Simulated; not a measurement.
All-electron atom: Ne4+ in [He] 2s2 2p2 (the NIST ground configuration).

Method: scalar-relativistic Kohn-Sham, r2SCAN, spin-unpolarised, spherical densities, finite nucleus; meta-GGA in the generalised Kohn-Sham scheme; Fermi nuclear charge, rms radius 3.0055 fm; computed with a radial shooting solver on a logarithmic mesh with Libxc functionals.

Energy parts (hartree):
part                      energy
total                 -120.63143
kinetic                120.73365
electron-nucleus      -267.52733
Hartree                 35.62085
exchange-correlation    -9.45860

Orbitals (lengths in bohr, moments of r in powers of bohr):
| orbital | occ. | eigenvalue (hartree) | <r^2> |
|---|---|---|---|
| 1s | 2 | -35.27845 | 0.03336 |
| 2s | 2 | -4.88001 | 0.6868 |
| 2p | 2 | -4.01270 | 0.6189 |

The highest occupied level is 2p at -109.19 eV. Summed over all electrons, <r^2> = 2.678 bohr^2, which gives a Langevin (diamagnetic) susceptibility term of -2.12 x 10^-6 cm^3/mol. For comparison, the ionisation energy in NIST's Atomic Spectra Database is 126.25 eV (measured). In exact Kohn-Sham theory the highest level is minus the ionisation energy, but local and semilocal functionals leave it too shallow, through self-interaction and a potential that decays too fast; potentials with the right tail come closer. The density falls to 0.001 e/bohr^3 at r = 2.00 bohr.

Beside tabulated values, note that spin-unpolarised runs miss the spin-polarisation part of the exchange energy of open shells.

The calculation behind this took 0.06 s (wall time) on one thread (processor not recorded).
